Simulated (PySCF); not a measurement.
## Static response to an electric field

Compound: cis-RuCl2(CO)4, C4Cl2O4Ru (singlet state).
Geometry (PBE0-D3(BJ)/def2-SVP, Å), atoms numbered from 1 in this order:
```xyz
11
C4Cl2O4Ru angstrom
Ru     0.115   -0.009    0.107
Cl     0.115   -0.012    2.508
C      0.217   -0.007   -1.795
O      0.301   -0.005   -2.928
Cl     2.516   -0.035    0.052
C     -1.784    0.010    0.248
O     -2.915    0.023    0.354
C      0.318    1.936    0.292
O      0.494    3.039    0.457
C      0.282   -1.960    0.287
O      0.438   -3.066    0.449
```

Level: CAM-B3LYP/def2-SVPD (PySCF), static field, nuclei fixed, core orbitals frozen in the response. The polarisability tensor in these axes (au):

```
x   124.47  -0.14  -5.19
y    -0.14 115.86   0.03
z    -5.19   0.03 124.69
```

**Question.** Give the principal values, the mean and the anisotropy Δα = √{½[(α1 − α2)² + (α2 − α3)² + (α1 − α3)²]}.

**Answer.** Principal values 115.86, 119.39 and 129.77 au; mean 121.67 au = 18.03 Å³ = 20.06 × 10⁻⁴⁰ C²·m²/J; Δα = 12.53 au (10 % of the mean).

**Question.** What is the dipole moment, and where does it point?

**Answer.** (-3.85, 0.04, -3.76) D, 5.39 D in size, pointing from the negative to the positive side. Measured along this direction, the outermost atoms are Cl5 and Cl2 at the negative end and O7 and O4 at the positive end.

**Question.** Find the Langevin capture rate constant for H3O+ (19.018 u) meeting this molecule (283.822 u), k = 2.342 × 10⁻⁹ cm³/s × √(α in Å³ / reduced mass in u).

**Answer.** The reduced mass is 17.82 u, so k = 2.36 × 10⁻⁹ cm³/s. The formula leaves out the permanent dipole, which adds to the capture rate.

**Question.** Give the principal axes and the span of the nuclei along them.

**Answer.** Largest value along (-0.70, 0.01, 0.71), where the nuclei span 4.60 Å; middle along (0.71, -0.02, 0.70), 3.67 Å; least along (0.02, 1.00, 0.01), 6.10 Å. The strongest response doesn't lie along the longest of the three spans.

**Question.** What molar refraction does this α imply?

**Answer.** Lorentz–Lorenz: R = (4π/3)N_A α = 2.5225 cm³/(mol·Å³) × 18.03 Å³ = 45.5 cm³/mol, in the limit of long wavelengths.

**Question.** Orientational against electronic polarisability at 400 K (dilute gas, rigid molecules)?

**Answer.** In Gaussian units μ²/3kT = 175.08 Å³ against 18.03 Å³, a ratio of 9.71; the Debye molar polarisation (4π/3)N_A(α + μ²/3kT) is 487.1 cm³/mol, leaving out the vibrational part.

Isolated species at its PBE0-D3(BJ)/def2-SVP geometry, gas phase. Atoms past krypton carry effective core potentials; spin–orbit coupling is left out.

Cost: the TDDFT CAM-B3LYP/def2-SVPD run behind this (11 atoms in its input) took 4.9 min (wall time) on one thread of Intel Xeon at 2.5 GHz, with a peak memory of 1.6 GiB. The host was shared with other jobs, which can slow a run.
